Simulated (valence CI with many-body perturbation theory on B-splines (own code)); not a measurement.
# Mc100+: electric-dipole lines

Calculated by valence CI with perturbative core correlation (CI+MBPT): five valence electrons over a frozen Dirac-Fock core [Ne], radial functions for each j: 9 s, 9 p, 8 d, 6 f, 3 g, 1 h, with the one-electron correlation potential Σ1 (screened to all orders), the two-electron term Σ2, the three-electron term Σ3, Breit, model QED; selected single and double excitations, second order for the rest (own B-spline code, finite nucleus).

The last digits are not significant, and no measured levels were compared; by estimate large intervals hold to a few tenths of a per cent, small ones and those within an open d or f shell to about a per cent. Among the levels kept, up to 630 cm⁻¹ of a level comes from second order outside the variational space, and about a tenth of that is noise between levels of different J, which matters for small intervals. The start configuration was taken from a lighter ion of the sequence.

Lines 101 to 150 of 223 in falling wavelength, among levels below 5107.1 eV, chosen from the strongest by gf and those to the six lowest levels. Wavelengths and rates use the calculated energies. Electric multipoles are in the length gauge, E1 and E2 with the static RPA response of the core. Weak lines are less certain than strong ones. Lines between different terms over intervals too small for the method are left out, as are lines whose strength nearly cancels. The highest levels of a list are the least certain.

Levels are named by their leading jj configuration (3d3/2^4 stands for four electrons in 3d with j = 3/2), which in mixed levels can hold well under half, so a name can repeat and another be missing. Letters in brackets count levels of one name in rising energy.

```tsv
λ vac (Å)	Upper	Lower	A (s⁻¹)	S (a.u.) with core polarisation	S without
13.17	(3s 3p1/2^2 3p3/2 3d5/2) J=7/2 [b]	(3s^2 3p1/2 3p3/2 3d3/2) J=5/2 [b]	2.23e+11	2.01e-03	2.03e-03
13.17	(3s 3p1/2^2 3p3/2 3d5/2) J=1/2	(3s^2 3p1/2 3p3/2 3d3/2) J=1/2 [b]	3.92e+11	8.83e-04	8.89e-04
13.12	(3s^2 3p1/2 3d3/2 3d5/2) J=5/2 [b]	(3s^2 3p1/2 3p3/2 3d3/2) J=3/2 [c]	1.21e+11	8.07e-04	8.13e-04
12.89	(3s^2 3p1/2 3d3/2 3d5/2) J=5/2 [a]	(3s^2 3p1/2 3p3/2 3d3/2) J=5/2 [b]	9.01e+10	5.72e-04	5.76e-04
12.68	(3s^2 3p1/2 3d3/2 3d5/2) J=5/2 [b]	(3s^2 3p1/2 3p3/2 3d3/2) J=5/2 [b]	6.12e+10	3.69e-04	3.72e-04
12.48	(3s^2 3p1/2 3p3/2 3d5/2) J=3/2 [a]	(3s^2 3p1/2 3p3/2^2) J=1/2	1.75e+10	6.71e-05	6.76e-05
12.42	(3s^2 3p1/2 3p3/2 3d5/2) J=7/2 [a]	(3s^2 3p1/2 3p3/2^2) J=5/2	9.59e+09	7.25e-05	7.30e-05
12.39	(3s 3p1/2^2 3p3/2 3d5/2) J=3/2 [a]	(3s^2 3p1/2 3p3/2 3d3/2) J=3/2 [b]	1.64e+11	6.15e-04	6.19e-04
12.21	(3s 3p1/2^2 3p3/2 3d5/2) J=3/2 [a]	(3s 3p1/2^2 3p3/2^2) J=1/2	2.42e+11	8.68e-04	8.75e-04
12.12	(3s^2 3p1/2 3p3/2 3d5/2) J=3/2 [a]	(3s^2 3p1/2 3p3/2^2) J=5/2	2.80e+11	9.83e-04	9.91e-04
12.06	(3s 3p1/2^2 3p3/2 3d5/2) J=3/2 [a]	(3s^2 3p1/2 3p3/2 3d3/2) J=3/2 [a]	1.27e+12	4.39e-03	4.43e-03
12.05	(3s^2 3p1/2 3p3/2 3d5/2) J=5/2 [a]	(3s^2 3p1/2 3p3/2^2) J=5/2	1.93e+12	1.00e-02	1.01e-02
12.02	(3s^2 3p1/2 3d3/2 3d5/2) J=7/2 [a]	(3s^2 3p1/2 3p3/2 3d3/2) J=7/2	8.81e+11	6.05e-03	6.09e-03
11.98	(3s^2 3p1/2 3d3/2 3d5/2) J=5/2 [c]	(3s^2 3p1/2 3p3/2 3d3/2) J=3/2 [c]	3.82e+12	1.94e-02	1.96e-02
11.93	(3s^2 3p1/2 3p3/2 3d5/2) J=3/2 [a]	(3s^2 3p1/2 3p3/2^2) J=3/2	2.52e+12	8.47e-03	8.53e-03
11.89	(3s^2 3p1/2 3d3/2 3d5/2) J=5/2 [b]	(3s^2 3p1/2 3p3/2 3d3/2) J=7/2	1.08e+11	5.37e-04	5.41e-04
11.89	(3s 3p1/2^2 3p3/2 3d5/2) J=3/2 [b]	(3s^2 3p1/2 3p3/2 3d3/2) J=1/2 [a]	5.45e+11	1.81e-03	1.82e-03
11.87	(3s^2 3p1/2 3d3/2 3d5/2) J=5/2 [a]	(3s^2 3p1/2 3p3/2 3d3/2) J=5/2 [a]	6.37e+11	3.15e-03	3.18e-03
11.86	(3s^2 3p1/2 3p3/2 3d5/2) J=5/2 [a]	(3s^2 3p1/2 3p3/2^2) J=3/2	8.07e+11	3.99e-03	4.02e-03
11.86	(3s 3p1/2^2 3p3/2 3d5/2) J=5/2	(3s 3p1/2^2 3p3/2^2) J=5/2	2.74e+12	1.35e-02	1.36e-02
11.83	(3s^2 3p1/2^2 3d5/2) J=5/2	(3s^2 3p1/2^2 3p3/2) J=3/2	4.02e+12	1.97e-02	1.98e-02
11.82	(3s^2 3p1/2 3p3/2 3d5/2) J=3/2 [b]	(3s^2 3p1/2 3p3/2^2) J=1/2	3.89e+12	1.27e-02	1.28e-02
11.81	(3s^2 3p1/2 3d3/2 3d5/2) J=7/2 [a]	(3s^2 3p1/2 3p3/2 3d3/2) J=5/2 [a]	3.22e+12	2.10e-02	2.11e-02
11.81	(3s^2 3p1/2 3d3/2 3d5/2) J=5/2 [b]	(3s^2 3p1/2 3p3/2 3d3/2) J=3/2 [b]	3.04e+12	1.49e-02	1.50e-02
11.80	(3s^2 3p1/2 3d3/2 3d5/2) J=3/2 [b]	(3s^2 3p1/2 3p3/2 3d3/2) J=3/2 [c]	9.90e+11	3.21e-03	3.23e-03
11.79	(3s^2 3p1/2 3p3/2 3d5/2) J=1/2	(3s^2 3p1/2 3p3/2^2) J=1/2	4.54e+12	7.34e-03	7.39e-03
11.78	(3s^2 3p1/2 3d3/2 3d5/2) J=9/2	(3s^2 3p1/2 3p3/2 3d3/2) J=7/2	4.04e+12	3.26e-02	3.29e-02
11.77	(3s^2 3p1/2 3p3/2 3d5/2) J=5/2 [b]	(3s^2 3p1/2 3p3/2^2) J=5/2	1.18e+12	5.69e-03	5.74e-03
11.76	(3s 3p1/2^2 3p3/2 3d5/2) J=1/2	(3s 3p1/2^2 3p3/2^2) J=1/2	3.63e+12	5.83e-03	5.87e-03
11.74	(3s^2 3p1/2 3d3/2 3d5/2) J=3/2 [a]	(3s^2 3p1/2 3p3/2 3d3/2) J=3/2 [b]	2.21e+12	7.08e-03	7.13e-03
11.73	(3s^2 3p1/2 3d3/2 3d5/2) J=3/2 [a]	(3s^2 3p1/2 3p3/2 3d3/2) J=1/2 [a]	1.34e+12	4.28e-03	4.31e-03
11.73	(3s 3p1/2^2 3p3/2 3d5/2) J=3/2 [b]	(3s 3p1/2^2 3p3/2^2) J=1/2	2.90e+12	9.24e-03	9.31e-03
11.72	(3s^2 3p1/2 3d3/2 3d5/2) J=3/2 [b]	(3s^2 3p1/2 3p3/2 3d3/2) J=1/2 [b]	3.02e+12	9.59e-03	9.66e-03
11.72	(3s 3p1/2^2 3p3/2 3d5/2) J=7/2 [a]	(3s 3p1/2^2 3p3/2^2) J=5/2	4.44e+12	2.82e-02	2.84e-02
11.69	(3s^2 3p1/2 3d3/2 3d5/2) J=5/2 [a]	(3s^2 3p1/2 3p3/2 3d3/2) J=3/2 [a]	4.55e+12	2.15e-02	2.17e-02
11.69	(3s^2 3p1/2 3d3/2 3d5/2) J=5/2 [b]	(3s^2 3p1/2 3p3/2 3d3/2) J=5/2 [a]	1.21e+12	5.74e-03	5.78e-03
11.68	(3s^2 3p1/2 3p3/2 3d5/2) J=7/2 [b]	(3s^2 3p1/2 3p3/2^2) J=5/2	6.67e+12	4.20e-02	4.23e-02
11.66	(3s^2 3p1/2 3d3/2 3d5/2) J=1/2	(3s^2 3p1/2 3p3/2 3d3/2) J=3/2 [b]	8.53e+11	1.34e-03	1.35e-03
11.65	(3s^2 3p1/2 3d3/2 3d5/2) J=1/2	(3s^2 3p1/2 3p3/2 3d3/2) J=1/2 [a]	3.59e+12	5.60e-03	5.64e-03
11.62	(3s 3p1/2^2 3p3/2 3d5/2) J=1/2	(3s^2 3p1/2 3p3/2 3d3/2) J=3/2 [a]	3.17e+11	4.92e-04	4.96e-04
11.62	(3s^2 3p1/2 3d3/2 3d5/2) J=3/2 [a]	(3s^2 3p1/2 3p3/2 3d3/2) J=5/2 [a]	4.76e+11	1.48e-03	1.49e-03
11.62	(3s^2 3p1/2 3d3/2 3d5/2) J=5/2 [c]	(3s^2 3p1/2 3p3/2 3d3/2) J=5/2 [b]	4.86e+11	2.25e-03	2.27e-03
11.61	(3s 3p1/2^2 3p3/2 3d5/2) J=3/2 [a]	(3s 3p1/2^2 3p3/2^2) J=5/2	5.43e+11	1.68e-03	1.69e-03
11.60	(3s^2 3p1/2 3p3/2 3d5/2) J=5/2 [b]	(3s^2 3p1/2 3p3/2^2) J=3/2	6.31e+12	2.91e-02	2.93e-02
11.60	(3s 3p1/2^2 3p3/2 3d5/2) J=3/2 [b]	(3s^2 3p1/2 3p3/2 3d3/2) J=3/2 [a]	3.94e+11	1.21e-03	1.22e-03
11.59	(3s^2 3p1/2 3d3/2 3d5/2) J=7/2 [b]	(3s^2 3p1/2 3p3/2 3d3/2) J=5/2 [b]	4.04e+12	2.48e-02	2.50e-02
11.58	(3s^2 3p1/2 3d3/2 3d5/2) J=3/2 [a]	(3s 3p1/2^2 3p3/2^2) J=1/2	1.81e+11	5.55e-04	5.59e-04
11.51	(3s^2 3p1/2 3d3/2 3d5/2) J=5/2 [b]	(3s^2 3p1/2 3p3/2 3d3/2) J=3/2 [a]	4.18e+11	1.89e-03	1.90e-03
11.50	(3s^2 3p1/2 3p3/2 3d5/2) J=3/2 [b]	(3s^2 3p1/2 3p3/2^2) J=5/2	4.97e+11	1.49e-03	1.50e-03
11.48	(3s 3p1/2^2 3p3/2 3d5/2) J=7/2 [b]	(3s 3p1/2^2 3p3/2^2) J=5/2	1.80e+12	1.08e-02	1.09e-02
```

Run time: the run behind this took 2.7 min of wall time on one thread of Arm Neoverse V1. The host was shared, so the time is rough.
